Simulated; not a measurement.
`[CH3][Mo](=[O])(=[O])[F]` + NH₃ → `[NH2][Mo](=[O])(=[O])[F]` + CH₄  (ligand exchange at a Mo–C bond)

Program: an electronic-structure code. Geometries: PBE0-D4/def2-TZVP. ΔE: electronic, gas phase. CCSD(T)/CBS is the MP2 limit (def2-TZVPP, def2-QZVPP) plus CCSD(T) − MP2 in def2-TZVPP, frozen cores. This one scheme is used for every species. DFT in def2-TZVPP. def2 core potentials past Kr. For Mo outer-core shells are correlated without core-valence functions, which leaves a few kJ/mol of doubt a bond. One conformer a species, not always the lowest.

(1) Is it downhill or uphill in electronic energy at CCSD(T)/CBS, and by how much? (Estimate.)

(2) What do these levels give: LDA (SPW92), PBE-D4, r2SCAN-D4, CAM-B3LYP-D4, BLYP, MP2/CBS(def2)? (An estimate is asked.)

(3) What do rigid-rotor, harmonic-oscillator terms from PBE0-D4/def2-TZVP frequencies (298.15 K, 1 bar) make of the CCSD(T)/CBS value? (Estimate.)

Largest T1 diagnostic among the species: 0.025, so the coupled-cluster value is less sure than usual.

Results:

(1) The calculation gave: Downhill: ΔE = -79.9 kJ/mol.

(2) The calculation gave: LDA (SPW92) -92.2, PBE-D4 -88.5, r2SCAN-D4 -91.1, CAM-B3LYP-D4 -91.5, BLYP -93.4, MP2/CBS(def2) -84.7 kJ/mol.

(3) The calculation gave: ΔZPE = +1.3 kJ/mol, ΔH = -79.8 kJ/mol, ΔS = -17 J/(mol·K), ΔG = -74.7 kJ/mol.

From r2SCAN to r2SCAN0 (25 % exact exchange), in def2-TZVPP and without D4, ΔE moves by +3.9 kJ/mol. Leaving LDA and LC-ωPBE aside and taking each functional with its dispersion term where it has one, the values, not all of them listed here, spread over 9.6 kJ/mol, from BLYP-D4 to ωB97M-V. LDA lies −3.7 kJ/mol from PBE without D4. At CCSD(T), def2-SVP lies −15.5 kJ/mol from the extrapolated value and def2-TZVPP −1.7 kJ/mol.

Wall times of runs on species here (4 to 8 atoms): LC-wPBE/def2-TZVPP single point, 0.75 s on 2 threads; B3LYP-D4/def2-TZVPP single point (4 runs), 0.4 to 4 s each on 2 to 4 threads; wB97M-V/def2-TZVPP single point (4 runs), 0.9 to 9.5 s each on 2 to 4 threads; CCSD(T)/def2-TZVPP single point (4 runs), 0.55 s to 3.4 min each on 2 to 4 threads. They ran on AMD EPYC 7R13 or Arm Neoverse V1 (where recorded). Some hosts were shared, and the program was a development build.
